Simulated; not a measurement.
Reactions of `C[SiH2][GaH][Cl]`.

Isolated molecules relaxed with PBE0-D4/def2-TZVP; ΔE leaves out vibrations. CBS: MP2 limit from def2 TZ/QZ plus the TZ coupled-cluster correction, frozen cores. This one scheme is used for every species. DFT in def2-TZVPP. B3LYP here is the variant with VWN-RPA as its local correlation; programs differ in this. Triplets are unrestricted, without spin–orbit coupling. def2 core potentials past Kr. For Br, Ga, Te outer-core shells are correlated without core-valence functions, which leaves a few kJ/mol of doubt a bond. Scalar relativity is left out up to krypton. One conformer a species, not always the lowest.

```csv
reaction,B3LYP-D4 (eV),HF/CBS(def2) (eV),ωB97X-V (eV),r2SCAN-D4 (eV),CCSD(T)/CBS(def2) (eV)
`C[SiH2][GaH][Cl]` + `[SiH3][TeH]` → `C[SiH2][Te][SiH3]` + `[Cl][GaH2]`,-0.47,-0.53,-0.51,-0.50,-0.53
`C[SiH2][GaH][Cl]` + `O[SiH3]` → `C[SiH2]O[SiH3]` + `[Cl][GaH2]`,-0.97,-1.31,-0.99,-0.94,-0.96
`C[SiH2][GaH][Cl]` → `[CH2]` (triplet) + `[SiH3][GaH][Cl]`,4.83,3.33,5.00,4.69,4.91
`C[SiH2][GaH][Cl]` + BH₃ → `[BH2][GaH][SiH2]C` + HCl,1.49,1.77,1.49,1.43,1.44
`C[SiH2][GaH][Cl]` + `OC(F)B(F)F` → `C[SiH2][GaH][CH](O)F` + `FB(F)Cl`,0.73,1.02,0.74,0.72,0.73
`C[SiH2][GaH][Cl]` + H₂ → `C[SiH2][GaH2]` + HCl,1.25,1.17,1.21,1.29,1.24
`C[SiH2][GaH][Cl]` + `CC(C)[O][Al]([F])[Cl]` → `CC(C)[O][GaH][Cl]` + `C[SiH2][Al]([F])[Cl]`,0.81,0.90,0.76,0.80,0.78
`C[SiH2][GaH][Cl]` + HBr → `[Cl][GaH][Br]` + `C[SiH3]`,-1.14,-1.45,-1.19,-1.17,-1.16
`C[SiH2][GaH][Cl]` + `OCF` → `C[SiH2][GaH][CH](O)F` + HCl,1.73,2.08,1.73,1.76,1.72
```

Largest T1 diagnostic: 0.013, for `[BH2][GaH][SiH2]C`.

Wall-clock times of runs on species here (2 to 14 atoms): PBE0-D4/def2-TZVPP single point (23 runs), 0.05 to 8.5 s each on 2 to 4 threads, plus one NVIDIA H100 GPU for 3 of the runs; PBE0-D4/def2-TZVP vibrational analysis (20 runs), 0.15 s to 6.1 min each on 2 to 4 threads, plus one NVIDIA H100 GPU for one of the runs. They ran on various AMD EPYC, Arm Neoverse and Intel Xeon processors (where recorded). Some hosts and some GPUs were shared with other jobs. The program was a development build.
